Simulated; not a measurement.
Species: Bk18+. Configuration: [Xe] 4f14 5d9 6s2 (not the ground configuration). All-electron calculation, Dirac Kohn-Sham, LDA (Slater exchange, Perdew-Zunger correlation), spin-unpolarised, spherical densities, point nucleus; open shells fill j = l - 1/2 first. Program: a radial shooting solver on a logarithmic mesh with Libxc functionals.

Normalised radial functions P(r) = r R(r) (large component), r in bohr:

| r | 4f7/2 | 5p3/2 |
|---|---|---|
| 0.002384 | 0.0000 | 0.0187 |
| 0.003642 | 0.0000 | 0.0389 |
| 0.005521 | 0.0000 | 0.0770 |
| 0.00837 | 0.0002 | 0.1448 |
| 0.01269 | 0.0011 | 0.2510 |
| 0.01923 | 0.0048 | 0.3805 |
| 0.02939 | 0.0203 | 0.4523 |
| 0.04455 | 0.0758 | 0.2919 |
| 0.06753 | 0.2447 | -0.1966 |
| 0.1024 | 0.6460 | -0.6173 |
| 0.1552 | 1.2987 | -0.1466 |
| 0.2352 | 1.8217 | 0.8166 |
| 0.3595 | 1.6043 | 0.2558 |
| 0.5449 | 0.7866 | -1.2784 |
| 0.826 | 0.1754 | -1.1869 |
| 1.252 | 0.0127 | -0.2857 |
| 1.898 | 0.0002 | -0.0143 |
| 2.9 | 0.0000 | -0.0001 |

4f7/2: eigenvalue -857.45 eV, 0 radial nodes, <r> = 0.322 bohr, 90 % of the charge inside 0.495 bohr. 5p3/2: eigenvalue -588.83 eV, 3 radial nodes at r = 0.0585, 0.165, 0.384 bohr, <r> = 0.677 bohr, 90 % of the charge inside 0.955 bohr.

Cost: the calculation behind this took 0.23 s (wall time) on one thread of Arm Neoverse N1. The host was shared, so the time is rough.
